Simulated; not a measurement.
`FBB[SiH3]`. Charge 0, multiplicity 1.

Cartesian coordinates in Å:
```
F 0.308 0.195 2.685
B 0.632 -0.508 1.607
B 0.764 0.129 0.077
Si -0.787 0.276 -1.198
H 0.803 -1.695 1.775
H 1.824 0.489 -0.354
H -0.423 -0.161 -2.574
H -2.010 -0.457 -0.776
H -1.111 1.733 -1.241
```

Problem. What are the harmonic wavenumbers in cm⁻¹ at PBE0-D4/def2-TZVP (finite differences of forces, unscaled)? (Estimate.)

Solution. The calculation gave: 51, 95, 180, 247, 431, 500, 569, 732, 761, 870, 884, 920, 951, 976, 1102, 1341, 2191, 2215, 2224, 2518, 2608.

Problem. Is this a minimum?

Solution. Yes, all 21 modes are real.

Problem. Give the ideal-gas thermochemistry at 298.15 K and 1 bar (rigid rotor, harmonic oscillator; point group C1, symmetry number 1).

Solution. Zero-point energy 133.8 kJ/mol; H(298) − E = 153.7 kJ/mol; entropy 336.3 J/(mol·K), of which translation 162.5, rotation 108.2, vibration 65.6; G(298) − E = 53.5 kJ/mol. Modes under 100 cm⁻¹ are hindered rotations or soft bends, so the harmonic entropy is rough.

Problem. Rotational constants (cm⁻¹)?

Solution. 0.5628, 0.07232, 0.06883.

Wall times of runs on this molecule (9 atoms): PBE0-D4/def2-TZVP vibrational analysis, 1.8 min; PBE0-D4/def2-TZVP relaxation, 1.8 min. They ran on 2 threads of Arm Neoverse V1. The hosts were shared with other jobs. The program was a development build.
